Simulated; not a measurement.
**Molecular dynamics of C₃H₇BS**

Input file:

```yaml
crystal:
  periodic: [false, false, false]
  atoms:
    - { symbol: C, position_ang: [-1.406402, -0.189054, 0.48357] }
    - { symbol: B, position_ang: [0.045479, 0.087026, -0.058063] }
    - { symbol: C, position_ang: [1.280769, -0.711362, 0.510229] }
    - { symbol: C, position_ang: [0.269904, 1.137989, -1.197146] }
    - { symbol: S, position_ang: [-0.916452, 1.73511, -2.13015] }
    - { symbol: H, position_ang: [-1.504378, 0.254772, 1.485314] }
    - { symbol: H, position_ang: [-1.601513, -1.261814, 0.602377] }
    - { symbol: H, position_ang: [-2.181734, 0.24999, -0.154164] }
    - { symbol: H, position_ang: [1.116913, -1.097684, 1.522261] }
    - { symbol: H, position_ang: [2.206831, -0.124867, 0.498432] }
    - { symbol: H, position_ang: [1.453925, -1.583606, -0.139287] }
    - { symbol: H, position_ang: [1.313657, 1.448301, -1.389374] }
basis:
  gaussian: { orbitals: STO-3G }
hamiltonian:
  xc: cam_b3lyp
  dispersion: d4
md:
  timestep: 0.5
  n_steps: 600
  ensemble: nve
  temperature: 300.0
  initial_velocities: maxwell_boltzmann
  seed: 643911
```

Run as:

```bash
$ dft run input.yaml --threads 1 --pin off --max-ram 2048MiB --backend cpu --events-out ev --progress --plain --runs-dir out
```

It starts from a relaxed structure.

Output, in part (step lines, the closing report, with atoms numbered from 0):

```
md step     0: t =     0.00 fs  T =   300.0 K  F+E_penalty+E_count = -14566.38956970 eV  E_kin = 0.387780 eV  conserved = -14566.00178970 eV  (26 SCF iters)
[... lines left out ...]
Total energy: -14566.13594660 eV, -535.2956227560 hartree
Atom 0 at    -1.428615    -0.215998     0.380258 Å, force    -0.064132    -0.862332     0.673894 eV/Å
Atom 1 at     0.022100    -0.092233    -0.221394 Å, force    -0.718354     0.461573     1.891383 eV/Å
Atom 2 at     1.302826    -0.415414     0.640272 Å, force    -0.421873    -2.000127    -0.243368 eV/Å
Atom 3 at     0.165023     0.672006    -1.493731 Å, force     0.673841     1.245915    -2.939483 eV/Å
Atom 4 at    -0.865356     1.863504    -1.964106 Å, force     0.610579    -0.689099     0.310843 eV/Å
Atom 5 at    -1.485030     0.455491     1.266641 Å, force    -0.124626    -0.386005    -0.430272 eV/Å
Atom 6 at    -1.594033    -1.243961     0.738556 Å, force     0.006689     0.150756     0.294256 eV/Å
Atom 7 at    -2.260079    -0.002357    -0.300995 Å, force     0.251894     0.355467    -0.055610 eV/Å
Atom 8 at     1.062539    -0.751150     1.652586 Å, force    -0.008715     0.160160     0.126217 eV/Å
Atom 9 at     2.013526     0.383711     0.687939 Å, force     0.561360     1.020660     0.025309 eV/Å
Atom 10 at     1.852891    -1.259120     0.171149 Å, force    -0.221411     0.300845     0.058154 eV/Å
Atom 11 at     1.091054     0.488382    -2.104346 Å, force    -0.545251     0.242187     0.288677 eV/Å
Dipole moment:     0.092857    -0.083232    -0.007648 e Å
```

The steps, from the saved trajectory:

```
time (fs)  T (K)  potential energy less start (eV)  conserved less start (meV/atom)
      0.0    300                             0.000                             0.00
     10.0    178                             0.159                             0.03
     20.0    193                             0.138                             0.05
     30.0    162                             0.179                             0.07
     40.0    134                             0.216                             0.10
     50.0    159                             0.183                             0.10
     60.0    117                             0.237                             0.10
     70.0    149                             0.196                             0.09
     80.0    125                             0.227                             0.09
     90.0    181                             0.155                             0.06
    100.0    142                             0.205                             0.05
    110.0    193                             0.139                             0.03
    120.0    184                             0.150                             0.04
    130.0    141                             0.206                             0.06
    140.0    173                             0.165                             0.07
    150.0    174                             0.163                             0.08
    160.0    179                             0.157                             0.09
    170.0    212                             0.115                             0.08
    180.0    172                             0.167                             0.09
    190.0    129                             0.222                             0.09
    200.0    177                             0.160                             0.08
    210.0    119                             0.235                             0.09
    220.0    153                             0.191                             0.07
    230.0    121                             0.232                             0.08
    240.0    137                             0.212                             0.09
    250.0    144                             0.203                             0.09
    260.0    173                             0.166                             0.08
    270.0    156                             0.187                             0.10
    280.0    166                             0.174                             0.10
    290.0    190                             0.143                             0.09
    300.0    105                             0.254                             0.11
```

The run went to its last step. The conserved energy stayed within 0.19 meV per atom of its start (net change 0.11 meV per atom), so the integration is sound. The temperature averaged 0.51 of the 300 K drawn at the start: a run that starts near a minimum puts about half its kinetic energy into the potential. A run of 0.3 ps of so small a system gives no equilibrium averages. Limits of this set-up: minimal basis.

The same pairs are bonded in the first frame and the last. Pairs count as bonded within 1.25 times the sum of covalent radii (0.12 Å more for H–H).

Last frame:

```xyz
12
Properties=species:S:1:pos:R:3
C -1.429 -0.216 0.380
B 0.022 -0.092 -0.221
C 1.303 -0.415 0.640
C 0.165 0.672 -1.494
S -0.865 1.863 -1.964
H -1.485 0.456 1.267
H -1.594 -1.244 0.739
H -2.260 -0.002 -0.301
H 1.062 -0.751 1.653
H 2.014 0.384 0.688
H 1.853 -1.259 0.171
H 1.091 0.488 -2.104
```

Run time: 22 min on 1 thread of Intel(R) Xeon(R) 6975P-C (Granite Rapids), with other jobs on the host, peak memory 0.12 GiB.
